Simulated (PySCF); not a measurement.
Br₂Zn, charge +2, triplet, geometry from GFN2-xTB of the parent state (such geometries of metal compounds can be far from the true shape) (a state made from the parent by changing its charge; the spin is typed, not shown lowest); M062X/def2-SV(P) (PySCF).

PySCF was given this input:
```python
from pyscf import gto, scf, dft

mol = gto.M(
    atom='''
Zn   -0.65103938   -0.87546759   -1.10303552
Br    0.14629806    1.61838306   -0.43563739
Br    0.41173569   -0.86798227    1.38109641
''',
    basis='def2-sv(p)',
    charge=2,
    spin=2,
    verbose=4,
)

mf = dft.ROKS(mol)
mf.xc = 'm062x'
mf.kernel()
```

Output, abridged:

```
PySCF version 2.14.0

[INPUT] verbose = 4
[INPUT] num. atoms = 3
[INPUT] num. electrons = 98
[INPUT] charge = 2
[INPUT] spin (= nelec alpha-beta = 2S) = 2
[INPUT] symmetry False subgroup None
[INPUT] Mole.unit = angstrom
[INPUT] Symbol           X                Y                Z      unit          X                Y                Z       unit  Magmom
[INPUT]  1 Zn    -0.651039380000  -0.875467590000  -1.103035520000 AA   -1.230286124507  -1.654393976033  -2.084435038467 Bohr   0.0
[INPUT]  2 Br     0.146298060000   1.618383060000  -0.435637390000 AA    0.276463265955   3.058300748036  -0.823235356720 Bohr   0.0
[INPUT]  3 Br     0.411735690000  -0.867982270000   1.381096410000 AA    0.778067689809  -1.640248771278   2.609893966520 Bohr   0.0

nuclear repulsion = 621.020728743029
number of shells = 34
number of NR pGTOs = 214
number of NR cGTOs = 88
basis = def2-sv(p)
ecp = {}

******** <class 'pyscf.dft.roks.ROKS'> ********
method = ROKS
initial guess = minao
damping factor = 0
level_shift factor = 0
DIIS = <class 'pyscf.scf.diis.CDIIS'>
diis_start_cycle = 1
diis_space = 8
diis_damp = 0
SCF conv_tol = 1e-09
SCF conv_tol_grad = None
SCF max_cycles = 50
direct_scf = True
direct_scf_tol = 1e-13
num. doubly occ = 48  num. singly occ = 2
XC library pyscf.dft.libxc version 7.1.2
    S. Lehtola, C. Steigemann, M. J. T. Oliveira, and M. A. L. Marques,  SoftwareX 7, 1–5 (2018)
XC functionals = m062x
    Y. Zhao and D. G. Truhlar,  Theor. Chem. Acc. 120, 215 (2008)
    Y. Zhao and D. G. Truhlar,  Theor. Chem. Acc. 120, 215 (2008)
radial grids:
    Treutler-Ahlrichs [JCP 102, 346 (1995); DOI:10.1063/1.469408] (M4) radial grids

becke partition: Becke, JCP 88, 2547 (1988); DOI:10.1063/1.454033
pruning grids: <function nwchem_prune>
grids dens level: 3
symmetrized grids: False
atomic radii adjust function: <function treutler_atomic_radii_adjust>
small_rho_cutoff = 0
Set gradient conv threshold to 3.16228e-05
tot grids = 61488
init E= -6924.29386750649
  HOMO = -0.30262776689516  LUMO = -0.175728066966528  gap/eV = 3.45312
cycle= 1 E= -6925.94682355469  delta_E= -1.65  |g|= 0.339  |ddm|= 1.78
  HOMO = -0.696579814857578  LUMO = -0.613861903064584  gap/eV = 2.25087
cycle= 2 E= -6925.98133729509  delta_E= -0.0345  |g|= 0.274  |ddm|= 0.743
  HOMO = -0.683841927462706  LUMO = -0.571967606168578  gap/eV = 3.04426
cycle= 3 E= -6925.99876220621  delta_E= -0.0174  |g|= 0.0518  |ddm|= 0.208
  HOMO = -0.67476810177486  LUMO = -0.565214767038807  gap/eV = 2.98110
cycle= 4 E= -6925.99912184755  delta_E= -0.00036  |g|= 0.0198  |ddm|= 0.0342
  HOMO = -0.674814059082898  LUMO = -0.563744064667933  gap/eV = 3.02237
cycle= 5 E= -6925.99916692069  delta_E= -4.51e-05  |g|= 0.00696  |ddm|= 0.0165
  HOMO = -0.675050848197971  LUMO = -0.563578752839395  gap/eV = 3.03331
cycle= 6 E= -6925.9991304221  delta_E= 3.65e-05  |g|= 0.0111  |ddm|= 0.0214
  HOMO = -0.67525015641742  LUMO = -0.563465819679112  gap/eV = 3.04181
cycle= 7 E= -6925.99919404659  delta_E= -6.36e-05  |g|= 0.00132  |ddm|= 0.0149
  HOMO = -0.67513625306425  LUMO = -0.563562219880419  gap/eV = 3.03608
cycle= 8 E= -6925.99919515548  delta_E= -1.11e-06  |g|= 0.000428  |ddm|= 0.00209
  HOMO = -0.675115834278071  LUMO = -0.563578484054059  gap/eV = 3.03509
cycle= 9 E= -6925.99919594612  delta_E= -7.91e-07  |g|= 0.000554  |ddm|= 0.00264
  HOMO = -0.67511828332384  LUMO = -0.563569517967196  gap/eV = 3.03540
cycle= 10 E= -6925.99919659425  delta_E= -6.48e-07  |g|= 0.000705  |ddm|= 0.00169
  HOMO = -0.675113128634972  LUMO = -0.563565139317061  gap/eV = 3.03538
cycle= 11 E= -6925.99919523062  delta_E= 1.36e-06  |g|= 0.000273  |ddm|= 0.00467
  HOMO = -0.67513137496484  LUMO = -0.563570988928854  gap/eV = 3.03571
cycle= 12 E= -6925.99919502145  delta_E= 2.09e-07  |g|= 4.63e-05  |ddm|= 0.00252
  HOMO = -0.675125667312547  LUMO = -0.563569603092352  gap/eV = 3.03560
cycle= 13 E= -6925.99919502161  delta_E= -1.57e-10  |g|= 1.2e-05  |ddm|= 0.000374
  HOMO = -0.675126091229503  LUMO = -0.563569022020391  gap/eV = 3.03562
Extra cycle  E= -6925.99919502356  delta_E= -1.95e-09  |g|= 1.71e-05  |ddm|= 0.000107
converged SCF energy = -6925.99919502356
```
